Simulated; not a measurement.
Species: At2+. Configuration: [Xe] 4f14 5d10 6s1 6p4 (not the ground configuration). All-electron calculation, scalar-relativistic Kohn-Sham, LDA (Slater exchange, Perdew-Wang correlation), spin-polarised, spherical densities, finite nucleus; open shells are filled with parallel spins first (spin-orbit coupling, left out, can overturn this in heavy ions); Fermi nuclear charge, rms radius 5.5391 fm. Program: a radial shooting solver on a logarithmic mesh with Libxc functionals.

Unscreened Slater integrals over Kohn-Sham orbitals (cm^-1). They are taken over the spin-up orbitals.

integral,value
"F0(6p,6p)",85607
"F2(6p,6p)",46995
"F0(6p,6s)",93591
"G1(6p,6s)",58650
"F0(6p,5d)",104450
"F2(6p,5d)",34398
"G1(6p,5d)",12202
"G3(6p,5d)",10878
"F0(6p,5p)",107250
"F2(6p,5p)",27538
"G0(6p,5p)",4778.6
"G2(6p,5p)",6516.6
"F0(6s,6s)",105610
"F0(6s,5d)",124370
"G2(6s,5d)",24607
"F0(6s,5p)",129020
"G1(6s,5p)",10613
"F0(5d,5d)",176740
"F2(5d,5d)",93075
"F4(5d,5d)",62639
"F0(5d,5p)",194580
"F2(5d,5p)",99764
"G1(5d,5p)",122780
"G3(5d,5p)",76797
"F0(5p,5p)",220420
"F2(5p,5p)",118900

Derived for the open shells (J is the average intra-shell exchange parameter used in DFT+U). 6p: J = F2/5 = 9399 cm^-1.

Time and hardware: the calculation behind this took 0.22 s on one thread (processor not recorded).
